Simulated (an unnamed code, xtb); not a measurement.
Relative energy of two structures of C2H9AlAs+

Structure a is a singlet given by its coordinates and structure b is a singlet given by its coordinates. Both are isolated ions in the gas phase, relaxed with B3LYP-D3(BJ)/def2-SVP.

a (Å):

```xyz
13

C     0.4406   -1.9738   -2.4400
C     2.0828   -1.8226    0.8423
Al    1.0078   -1.3825   -0.6960
As   -0.1155    0.9364   -0.2159
H     0.7251   -1.2494   -3.2228
H     0.8962   -2.9449   -2.6935
H    -0.6562   -2.0897   -2.4874
H     1.4689   -1.8952    1.7568
H     2.5920   -2.7898    0.6987
H     2.8557   -1.0568    1.0282
H    -1.0723    1.4928   -1.2375
H     0.8252    2.0992   -0.0280
H    -0.9356    1.0339    1.0449
```

Close contacts (Å): C1–Al3 1.93, C2–Al3 1.93, Al3–As4 2.62, C1–H5 1.10, C1–H6 1.10, C1–H7 1.10, C2–H8 1.10, C2–H9 1.10, C2–H10 1.10, As4–H11 1.51, As4–H12 1.51, As4–H13 1.51.

b (Å):

| atom | x (Å) | y (Å) | z (Å) |
| --- | --- | --- | --- |
| C | -3.0536 | -0.5802 | -3.1077 |
| C | 1.3106 | 1.4609 | -0.5117 |
| Al | -1.7485 | 0.8076 | -2.8190 |
| As | 0.0391 | 0.1106 | -1.1082 |
| H | -3.5939 | -0.8188 | -2.1751 |
| H | -2.5780 | -1.5137 | -3.4549 |
| H | -3.7957 | -0.2736 | -3.8624 |
| H | -1.3974 | 2.2594 | -3.2894 |
| H | 0.8857 | -1.0407 | -1.5914 |
| H | -0.5350 | -0.4833 | 0.1535 |
| H | 1.8466 | 1.8462 | -1.3895 |
| H | 0.7546 | 2.2758 | -0.0290 |
| H | 2.0160 | 1.0090 | 0.1979 |

Close contacts (Å): C1–Al3 1.93, C2–As4 1.95, Al3–As4 2.57, C1–H5 1.10, C1–H6 1.10, C1–H7 1.10, C2–H11 1.10, C2–H12 1.10, C2–H13 1.10, Al3–H8 1.57, As4–H9 1.51, As4–H10 1.51.

Q: Which of the two would you expect CCSD(T)/def2-SVP + ΔMP2/def2-TZVPP electronic energies to favour?

A: Structure a; the calculation gives E(b) − E(a) = +15.9 kJ/mol.

The same difference at several levels:

| level | geometry | E(b) − E(a) (kJ/mol) | departure from the last row (kJ/mol) | job, with rough time for the two |
| --- | --- | --- | --- | --- |
| GFN2-xTB | GFN2-xTB | −5.2 | −21.1 | optimisation |
| HF/STO-3G | GFN2-xTB | −5.7 | −21.6 | single point, 0.38 s |
| r2SCAN-D4/def2-SVP | GFN2-xTB | +14.9 | −1.0 | single point, 2.5 s |
| B3LYP-D3(BJ)/def2-SVP | B3LYP-D3(BJ)/def2-SVP | +20.1 | +4.2 | optimisation, 3 min |
| HF/def2-SVP | B3LYP-D3(BJ)/def2-SVP | +13.0 | −2.8 | part of the CCSD(T) run |
| MP2/def2-SVP | B3LYP-D3(BJ)/def2-SVP | +21.2 | +5.4 | part of the CCSD(T) run |
| CCSD(T)/def2-SVP | B3LYP-D3(BJ)/def2-SVP | +21.1 | +5.3 | single point |
| CCSD(T)/def2-SVP + ΔMP2/def2-TZVPP | B3LYP-D3(BJ)/def2-SVP | +15.9 |  | single point, 26 s |

GFN2-xTB, HF/STO-3G put the two in the other order. The largest departure from CCSD(T)/def2-SVP + ΔMP2/def2-TZVPP is that of HF/STO-3G, 21.6 kJ/mol. A small imaginary or near-zero mode remains, so no thermal terms are given. The last row adds to CCSD(T) the change of the MP2 difference between the two basis sets, here −5.3 kJ/mol.

The correlated steps freeze 16 core orbitals; the filled d shell of As is correlated, in a basis made for valence electrons. Run with the unnamed code, xtb 6.7.1; the last row on 2 threads of Intel(R) Xeon(R) Gold 6455B (Sapphire Rapids) on a shared host.
